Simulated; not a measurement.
No49+, 53 electrons, occupied as [Kr] 4d10 4f7. Calculated with a radial shooting solver on a logarithmic mesh with Libxc functionals: Dirac Kohn-Sham, relativistic LDA (MacDonald-Vosko exchange, VWN5 correlation), spin-unpolarised, spherical densities, finite nucleus; open shells fill j = l - 1/2 first; Fermi nuclear charge, rms radius 5.9 fm (estimated from 0.836 A^(1/3) + 0.57 fm).

Spin-orbit splittings of the eigenvalues, e(l+1/2) - e(l-1/2), with zeta = 2 splitting/(2l+1) and mean radii in bohr:

shell,occ.,splitting (eV),zeta (eV),<r> j=l-1/2,<r> j=l+1/2
2p,6,6376,4251,0.03827,0.04988
3p,6,1526,1017,0.1169,0.1372
3d,10,291.6,116.6,0.1175,0.1233
4p,6,461.2,307.5,0.2574,0.2912
4d,10,85.94,34.38,0.2801,0.2891
4f,7,26.34,7.525,0.2632,0.2672

Timing: the calculation behind this took 0.1 s (wall time) on one thread (processor not recorded).
